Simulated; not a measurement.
Results of a calculation; reference values are marked as such.
All-electron atom: U2+ in [Rn] 5f4.

Level of theory: Dirac Kohn-Sham, PBE, spin-unpolarised, spherical densities, point nucleus; open shells fill j = l - 1/2 first (a radial shooting solver on a logarithmic mesh with Libxc functionals).

Energy parts (hartree):
part                       energy
total                 -28082.2875
kinetic                34466.5908
electron-nucleus      -72515.1604
Hartree                10444.9074
exchange-correlation    -478.6252

Orbitals (lengths in bohr, moments of r in powers of bohr):
[
 {"orbital": "1s1/2", "occ.": "2", "eigenvalue (hartree)": "-4257.186", "<1/r>": "123.1", "small-component weight": "1.28e-01"},
 {"orbital": "2s1/2", "occ.": "2", "eigenvalue (hartree)": "-795.2707", "<1/r>": "31.09", "small-component weight": "3.01e-02"},
 {"orbital": "2p1/2", "occ.": "2", "eigenvalue (hartree)": "-766.6397", "<1/r>": "30.97", "small-component weight": "3.02e-02"},
 {"orbital": "2p3/2", "occ.": "4", "eigenvalue (hartree)": "-625.8929", "<1/r>": "22.79", "small-component weight": "2.55e-02"},
 {"orbital": "3s1/2", "occ.": "2", "eigenvalue (hartree)": "-200.9488", "<1/r>": "11.30", "small-component weight": "1.03e-02"},
 {"orbital": "3p1/2", "occ.": "2", "eigenvalue (hartree)": "-187.9852", "<1/r>": "11.19", "small-component weight": "1.03e-02"},
 {"orbital": "3p3/2", "occ.": "4", "eigenvalue (hartree)": "-155.5538", "<1/r>": "9.030", "small-component weight": "8.89e-03"},
 {"orbital": "3d3/2", "occ.": "4", "eigenvalue (hartree)": "-135.1215", "<1/r>": "8.933", "small-component weight": "8.79e-03"},
 {"orbital": "3d5/2", "occ.": "6", "eigenvalue (hartree)": "-128.5460", "<1/r>": "8.498", "small-component weight": "8.44e-03"},
 {"orbital": "4s1/2", "occ.": "2", "eigenvalue (hartree)": "-51.41876", "<1/r>": "4.841", "small-component weight": "3.74e-03"},
 {"orbital": "4p1/2", "occ.": "2", "eigenvalue (hartree)": "-45.58707", "<1/r>": "4.725", "small-component weight": "3.64e-03"},
 {"orbital": "4p3/2", "occ.": "4", "eigenvalue (hartree)": "-37.13325", "<1/r>": "3.983", "small-component weight": "3.11e-03"},
 {"orbital": "4d3/2", "occ.": "4", "eigenvalue (hartree)": "-27.87396", "<1/r>": "3.802", "small-component weight": "2.90e-03"},
 {"orbital": "4d5/2", "occ.": "6", "eigenvalue (hartree)": "-26.32028", "<1/r>": "3.649", "small-component weight": "2.77e-03"},
 {"orbital": "4f5/2", "occ.": "6", "eigenvalue (hartree)": "-14.15414", "<1/r>": "3.382", "small-component weight": "2.43e-03"},
 {"orbital": "4f7/2", "occ.": "8", "eigenvalue (hartree)": "-13.74951", "<1/r>": "3.324", "small-component weight": "2.38e-03"},
 {"orbital": "5s1/2", "occ.": "2", "eigenvalue (hartree)": "-11.64749", "<1/r>": "2.144", "small-component weight": "1.20e-03"},
 {"orbital": "5p1/2", "occ.": "2", "eigenvalue (hartree)": "-9.39014", "<1/r>": "2.030", "small-component weight": "1.10e-03"},
 {"orbital": "5p3/2", "occ.": "4", "eigenvalue (hartree)": "-7.39677", "<1/r>": "1.754", "small-component weight": "9.21e-04"},
 {"orbital": "5d3/2", "occ.": "4", "eigenvalue (hartree)": "-4.10730", "<1/r>": "1.529", "small-component weight": "7.27e-04"},
 {"orbital": "5d5/2", "occ.": "6", "eigenvalue (hartree)": "-3.81347", "<1/r>": "1.471", "small-component weight": "6.87e-04"},
 {"orbital": "5f5/2", "occ.": "4", "eigenvalue (hartree)": "-0.49380", "<1/r>": "0.8879", "small-component weight": "2.75e-04"},
 {"orbital": "5f7/2", "occ.": "0", "eigenvalue (hartree)": "-0.46579", "<1/r>": "0.8598", "small-component weight": "2.59e-04"},
 {"orbital": "6s1/2", "occ.": "2", "eigenvalue (hartree)": "-2.11751", "<1/r>": "0.8926", "small-component weight": "2.83e-04"},
 {"orbital": "6p1/2", "occ.": "2", "eigenvalue (hartree)": "-1.48007", "<1/r>": "0.7855", "small-component weight": "2.22e-04"},
 {"orbital": "6p3/2", "occ.": "4", "eigenvalue (hartree)": "-1.16773", "<1/r>": "0.6723", "small-component weight": "1.70e-04"}
]

The highest occupied level is 5f5/2 at -13.437 eV. The density falls to 0.001 e/bohr^3 at r = 3.85 bohr. Summed over all electrons, <r^2> = 58.30 bohr^2, which gives a Langevin (diamagnetic) susceptibility term of -46.2 x 10^-6 cm^3/mol. For comparison, the ionisation energy in NIST's Atomic Spectra Database is 19.8 eV (measured). In exact Kohn-Sham theory the highest level is minus the ionisation energy, but local and semilocal functionals leave it too shallow, through self-interaction and a potential that decays too fast; potentials with the right tail come closer.

Beside tabulated values, note that spin-unpolarised runs miss the spin-polarisation part of the exchange energy of open shells.

Run time: the run behind this took 0.22 s on one thread (processor not recorded).
